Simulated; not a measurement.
The numbers below are computed, except where a source is named.
All-electron atom: the neptunium ion Np30+ in [Kr] 4d10 4f14 5s2 5f1 (not the ground configuration). Level of theory: scalar-relativistic Kohn-Sham, BLYP, spin-polarised, spherical densities, point nucleus; open shells are filled with parallel spins first (spin-orbit coupling, left out, can overturn this in heavy ions) (a radial shooting solver on a logarithmic mesh with Libxc functionals).

Radial electron density D(r) = 4 pi r^2 rho(r):

```
   r/bohr * D(r) (the largest magnitude, 182, reaches the edge; | marks zero)
 0.001373 |          *
 0.001787 |             *
 0.002327 |                  *
 0.003055 |                        *
 0.003977 |                              *
 0.005179 |                                   *
 0.006798 |                                       *
 0.008852 |                                        *
  0.01153 |                                      *
  0.01513 |                                   *
   0.0197 |                                   *
  0.02565 |                                          *
  0.03367 |                                                   *
  0.04384 |                                                      *
  0.05709 |                                                *
  0.07494 |                                          *
  0.09758 |                                                *
   0.1271 |                                                   *
   0.1668 |                                      *
   0.2172 |                                *
   0.2828 |                                    *
   0.3712 |                            *
   0.4833 |             *
   0.6293 |    *
    0.826 |*
    1.076 *
    1.401 *
    1.838 *
```

D(r) has 4 maxima, at r = 0.00837, 0.0418, 0.118, 0.290 bohr, and minima at 0.0171, 0.0743, 0.210 bohr, inside which lie 1.84, 10.87, 30.52 electrons.

Run time: the calculation behind this needed 0.3 s of wall time on one thread (processor not recorded).
